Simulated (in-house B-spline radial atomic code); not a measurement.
Successive ionisation energies of einsteinium; each step leads to the configuration of the next row (after the last: [Kr] 4d10 4f5/2(6) 4f7/2(7)). Dirac energy differences include first-order Breit, QED and recoil terms. NIST's values go from ground level to ground level; the uncertainty of those that are theory runs from under 0.1 % in few-electron ions to several per cent in heavy many-electron ones. Computed with an all-electron radial atomic-structure program (B-spline basis): Dirac-Hartree-Fock, jj configuration that fills j = l - 1/2 first, finite nuclei.

A number in brackets counts the electrons of a j subshell.

| ion | configuration | ionisation energy (eV) | tabulated value (eV) | tabulated kind | computed minus tabulated (eV) | highest orbital | largest mean radius (bohr) |
| --- | --- | --- | --- | --- | --- | --- | --- |
| Es32+ | [Kr] 4d10 4f14 5s2 5p1/2(2) 5p3/2(3) | 1092.6 | 1100 | tabulated theory | -7.4 | 5p3/2 | 0.61027 |
| Es33+ | [Kr] 4d10 4f14 5s2 5p1/2(2) 5p3/2(2) | ? | ? | tabulated theory | ? | ? | ? |
| Es34+ | [Kr] 4d10 4f14 5s2 5p1/2(2) 5p3/2(1) | 1168.0 | 1180 | tabulated theory | -12.0 | 5p3/2 | 0.60321 |
| Es35+ | [Kr] 4d10 4f14 5s2 5p1/2(2) | 1321.0 | 1310 | tabulated theory | 11.0 | 5p1/2 | 0.54698 |
| Es36+ | [Kr] 4d10 4f14 5s2 5p1/2(1) | 1364.5 | 1360 | tabulated theory | 4.5 | 5p1/2 | 0.54357 |
| Es37+ | [Kr] 4d10 4f14 5s2 | ? | ? | tabulated theory | ? | ? | ? |
| Es38+ | [Kr] 4d10 4f14 5s1 | 1526.4 | 1530 | tabulated theory | -3.6 | 5s1/2 | 0.53033 |
| Es39+ | [Kr] 4d10 4f14 | 1825.5 | 1690 | tabulated theory | 135.5 | 4f7/2 | 0.31447 |

Task: Fill in the row of Es33+.

Result: ionisation energy (eV): 1130.2; tabulated value (eV): 1140; computed minus tabulated (eV): -9.8; highest orbital: 5p3/2; largest mean radius (bohr): 0.60671.

Task: Fill in the row of Es37+.

Result: ionisation energy (eV): 1481.6; tabulated value (eV): 1480; computed minus tabulated (eV): 1.6; highest orbital: 5s1/2; largest mean radius (bohr): 0.53327.

Run times: 9 timed runs behind this took 0.71 to 1.1 s of wall time each (median 0.95 s), on one thread (processor not recorded).
